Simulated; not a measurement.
Problem. Md2+, 99 electrons, occupied as [Rn] 5f11.5 7s1.5 (fractional occupations, a model configuration). Method: scalar-relativistic Kohn-Sham, LDA (Slater exchange, Perdew-Wang correlation), spin-unpolarised, spherical densities, point nucleus; computed with a radial shooting solver on a logarithmic mesh with Libxc functionals. Some entries of the table are withheld. Estimate them.

orbital  occ.  eigenvalue (hartree)  <r> (bohr)
1s          2             -5387.890     0.01177
2s          2             -1046.150         (1)
2p          6             -834.8089     0.04752
3s          2             -272.3684      0.1279
3p          6             -215.0224      0.1347
3d         10             -172.8188      0.1231
4s          2             -73.63074      0.2745
4p          6             -55.00519      0.3005
4d         10             -38.93563      0.3104
4f         14             -22.77688      0.2996
5s          2             -17.72331      0.5545
5p          6             -11.71125      0.6312
5d         10              -6.16439         (2)
6s          2              -3.16975       1.207
6p          6              -1.74993       1.520
5f       11.5              -1.11353       1.022
7s        1.5              -0.70139       2.972

Solution. 
(1) 2s <r> (bohr): 0.04941
(2) 5d <r> (bohr): 0.7271

Time and hardware: the calculation behind this needed 0.15 s of wall time on one thread (processor not recorded).
